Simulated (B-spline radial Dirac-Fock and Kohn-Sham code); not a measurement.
These are calculated numbers from a B-spline atomic structure program; the model is Dirac-Fock ΔSCF + Breit + QED. Free neutral atoms.

Problem. Order these X-ray lines by photon energy, lowest first.
A. Ac Lβ3
B. Ge Kβ1
C. Np Lα1
D. Pb Lγ5
E. Au Lβ3
F. Zr Kβ2'

Solution. B (10979.4 eV), E (11611.6 eV), C (13942.5 eV), D (14299.7 eV), A (15929.7 eV), F (17968.7 eV).
